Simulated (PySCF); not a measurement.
Q: Write Cartesian coordinates for `c1(ccc(C)p1C#C)[SiH3]` as optimised with PBE0-D3(BJ)/def2-SVP.

A: 
```
atom  x, y, z in Å
C1     0.2152    3.1609   -0.1571
C2     0.1716    2.0135    0.2434
P3     0.1192    0.4146    0.9795
C4     1.3952   -0.5296    0.0922
C5     2.8539   -0.2610    0.2072
C6     0.7824   -1.5555   -0.5545
C7    -0.6687   -1.5189   -0.5206
C8    -1.2262   -0.4661    0.1452
Si9   -3.0456   -0.1221    0.3312
H10    0.2479    4.1709   -0.5241
H11    3.2078   -0.3911    1.2429
H12    3.0871    0.7769   -0.0820
H13    3.4312   -0.9376   -0.4394
H14    1.3317   -2.3482   -1.0718
H15   -1.2666   -2.2974   -1.0063
H16   -3.4744   -0.1941    1.7618
H17   -3.3833    1.2420   -0.1778
H18   -3.7977   -1.1434   -0.4600
```

Orientation and origin are arbitrary. Atoms count from 1 in this order. The 3 C–P bonds span 1.761 Å (C2–P3, drawn single) to 1.819 Å (P3–C4, drawn aromatic), a spread of 0.058 Å. P3 (ring phosphorus) is pyramidal (angles 105.7°, 104.3° and 92.5°, sum 302.5°, 0.81 Å off the plane of its three neighbours). The 5-membered ring P3–C4–C6–C7–C8 has internal angles of 92.5° to 116.0° (sum 539°, against 540° for a flat polygon); it is slightly puckered (a soft mode that the optimisation may not have finished), 0.06 Å rms from its mean plane, widest ring torsion 10°. Si9 (SiH3 silicon) is tetrahedral (angles from 107.8° to 111.5°).

Bonds between heavy atoms (Å): C1≡C2 1.216, C2–P3 1.761, P3–C4 1.819, C4–C5 1.488, C4–C6 1.359, C6–C7 1.452, C7–C8 1.365, C8–Si9 1.861, P3–C8 1.811.

Computed with PBE0-D3(BJ)/def2-SVP geometry optimisation, gas phase (PySCF).

Point group: C1 (no symmetry element, even within 0.4 Å). Whether it is a minimum is left open (no frequencies). The numbers are those of one conformer.

Timing: the PBE0-D3(BJ)/def2-SVP geometry optimisation behind this (18 atoms in its input) took 2 min of wall time on one thread of Arm Neoverse V1, with a peak memory of 0.75 GiB. The host was shared with other jobs.
